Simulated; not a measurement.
Consider the redistribution: `[SiH3]OB(Cl)Br` + `C[SiH](F)[SeH]` → `CB(Cl)Br` + `F[SiH]([SeH])O[SiH3]`.

Gas-phase electronic energies from the program, PBE0-D4/def2-TZVP geometries. CCSD(T)/CBS is the MP2 limit (def2-TZVPP, def2-QZVPP) plus CCSD(T) − MP2 in def2-TZVPP, frozen cores. Functionals use def2-TZVPP. For Br, Se outer-core shells are correlated without core-valence functions, which leaves a few kJ/mol of doubt a bond. Scalar relativity is left out up to krypton. Each species was taken in one conformer, which may not be the lowest.

```
               species  PBE-D4 energy (Eh)
      `[SiH3]OB(Cl)Br`         -3425.11426
      `C[SiH](F)[SeH]`         -2831.52121
            `CB(Cl)Br`         -3098.57409
`F[SiH]([SeH])O[SiH3]`         -3158.05758
```

Task: Work out ΔE.

Result: ΔE = (-3098.57409) + (-3158.05758) − (-3425.11426) − (-2831.52121) = 0.00380 Eh = +2.4 kcal/mol. CCSD(T)/CBS gives +0.2 kcal/mol.

Largest T1 diagnostic among the species: 0.011.

From PBE to PBE0 (25 % exact exchange), in def2-TZVPP and without D4, ΔE moves by −0.8 kcal/mol. At CCSD(T), def2-SVP lies +5.0 kcal/mol from the extrapolated value and def2-TZVPP +0.4 kcal/mol.

Wall times of runs on species here (7 to 10 atoms): PBE-D4/def2-TZVPP single point (4 runs), 2.1 to 4.1 s each; PBE0-D4/def2-TZVP vibrational analysis (4 runs), 1.9 to 3.1 min each. They ran on 2 to 4 threads of Arm Neoverse V1 or Arm Neoverse V2 (where recorded). Some hosts were shared, and the program was a development build.
